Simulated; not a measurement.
Ba3+, configuration [Kr] 4d10 5s2 5p5. All-electron calculation, Dirac Kohn-Sham, PW91, spin-unpolarised, spherical densities, finite nucleus; open shells fill j = l - 1/2 first; Fermi nuclear charge, rms radius 4.8378 fm. Program: a radial shooting solver on a logarithmic mesh with Libxc functionals.

Normalised radial functions P(r) = r R(r) (large component), r in bohr:

```
   r/bohr * 4d5/2 (the largest magnitude, 1.18, reaches the edge; | marks zero)
  0.00213                             *
 0.003308                             *
 0.005095                             *
 0.007848                             *
  0.01209                             *
  0.01877                             *
  0.02891                             |*
  0.04453                             | *
   0.0686                             |     *
   0.1065                             |           *
   0.1641                             |               *
   0.2527                             |         *
   0.3893                    *        |
   0.6044  *                          |
    0.931     *                       |
    1.434                    *        |
    2.209                           * |
     3.43                             *
    5.283                             *
    8.138                             *
```

4d5/2: eigenvalue -114.05 eV, 1 radial node at r = 0.326 bohr, <r> = 0.803 bohr, 90 % of the charge inside 1.21 bohr.

The run behind this took 0.17 s of wall time on one thread (processor not recorded).
